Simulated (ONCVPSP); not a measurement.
# Tb: ONCV pseudisation with PBE, scalar-relativistic reference atom.

The input file (ONCVPSP 4.0.1):

```
# ATOM AND REFERENCE CONFIGURATION
# atsym  z   nc   nv     iexc    psfile
  Tb 65.00    9    5        4      upf
#
#   n    l    f
    1    0    2.00
    2    0    2.00
    2    1    6.00
    3    0    2.00
    3    1    6.00
    3    2   10.00
    4    0    2.00
    4    1    6.00
    4    2   10.00
    4    3    9.00
    5    0    2.00
    5    1    6.00
    5    2    1.00
    6    0    1.00
#
# PSEUDOPOTENTIAL AND OPTIMIZATION
# lmax
    3
#
#   l,   rc,      ep,       ncon, nbas, qcut
    0    1.85    0.00    3    6    5.70
    1    2.55    0.00    4    8    5.90
    2    2.75    0.00    4    8    4.10
    3    0.70    0.00    3    6   14.40
#
# LOCAL POTENTIAL
# lloc, lpopt,  rc(5),   dvloc0
    4    3    0.65    3.00
#
# VANDERBILT-KLEINMAN-BYLANDER PROJECTORs
# l, nproj, debl
    0    2    1.90
    1    2    0.90
    2    2    0.60
    3    1    2.40
#
# MODEL CORE CHARGE
# icmod, fcfact, rcfact
    0    0.00    0.00
#
# LOG DERIVATIVE ANALYSIS
# epsh1, epsh2, depsh
   -3.00    5.00    0.02
#
# OUTPUT GRID
# rlmax, drl
    6.00    0.01
#
# TEST CONFIGURATIONS
# ncnf
    4
# nvcnf
#   n    l    f
    5
    4    3    9.00
    5    0    2.00
    5    1    6.00
    5    2    0.00
    6    0    2.00
#
    5
    4    3    9.00
    5    0    2.00
    5    1    6.00
    5    2    0.00
    6    0    1.00
#
    5
    4    3    9.00
    5    0    2.00
    5    1    6.00
    5    2    0.00
    6    0    0.00
#
    6
    4    3    9.00
    5    0    2.00
    5    1    6.00
    5    2    0.00
    6    0    0.00
    6    1    1.00
#
```

Command:

```bash
oncvpsp.x < Tb.dat > Tb.out
```

Resulting log (shortened: citation, most of the input echo, consistency checks and plot data are left out):

```
ONCVPSP  (Optimized Norm-Conservinng Vanderbilt PSeudopotential)
scalar-relativistic version 4.0.1

sratom123: lschfb convergence ERROR n,l,iter=   4   3   4
```

The run stopped because the all-electron bound-state solver failed for one shell.

The run took about 0.06 s on one core of a shared server CPU.
